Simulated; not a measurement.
Values are calculated unless marked as measured or tabulated.
Q: The californium ion Cf+, 97 electrons, occupied as [Hg] 5f(5/2: 6, 7/2: 4) 6p(1/2: 2, 3/2: 3) 7s2 (not the ground configuration). Code: a radial shooting solver on a logarithmic mesh with Libxc functionals. Model: Dirac Kohn-Sham, relativistic LDA (MacDonald-Vosko exchange, VWN5 correlation), spin-unpolarised, spherical densities, finite nucleus; Fermi nuclear charge, rms radius 5.84 fm (estimated from 0.836 A^(1/3) + 0.57 fm). Some entries of the table are withheld. Estimate them.

orbital,occ.,eigenvalue (hartree),<1/r> (bohr^-1),<r> (bohr)
1s1/2,2,-4924.888,136.9,0.01247
2s1/2,2,-943.6534,35.14,(1)
2p1/2,2,-913.4156,(2),0.04124
2p3/2,4,-723.1675,(3),0.05225
3s1/2,2,-243.3956,12.71,(4)
3p1/2,2,-229.3030,12.63,0.1255
3p3/2,4,-184.6776,9.779,0.1452
3d3/2,4,-162.3960,9.692,0.1246
3d5/2,6,-153.6254,9.155,0.1303
4s1/2,2,-64.46125,5.460,(5)
4p1/2,2,-57.92076,5.356,0.2868
4p3/2,4,-45.90008,4.374,0.3249
4d3/2,4,(6),4.206,0.3188
4d5/2,6,(7),4.016,0.3298
4f5/2,6,-19.56799,3.776,0.3133
4f7/2,8,-18.96995,3.704,0.3186
5s1/2,2,-14.96452,2.475,0.5916
5p1/2,2,-12.28525,2.365,0.6102
5p3/2,4,-9.21023,1.988,0.6910
5d3/2,4,-5.27453,1.770,0.7590
5d5/2,6,-4.81530,1.693,0.7871
6s1/2,2,(8),1.030,1.305
6p1/2,2,-1.63286,0.9150,1.452
6p3/2,3,-1.14900,0.7538,1.712
5f5/2,6,-0.56823,1.166,1.151
5f7/2,4,-0.50748,1.129,1.192
7s1/2,2,-0.40187,0.3702,3.395

A: 
(1) 2s1/2 <r> (bohr): 0.05143
(2) 2p1/2 <1/r> (bohr^-1): 35.14
(3) 2p3/2 <1/r> (bohr^-1): 24.45
(4) 3s1/2 <r> (bohr): 0.1342
(5) 4s1/2 <r> (bohr): 0.2898
(6) 4d3/2 eigenvalue (hartree): -35.50685
(7) 4d5/2 eigenvalue (hartree): -33.33487
(8) 6s1/2 eigenvalue (hartree): -2.42723

Run time: the run behind this took 0.63 s (wall time) on one thread (processor not recorded).
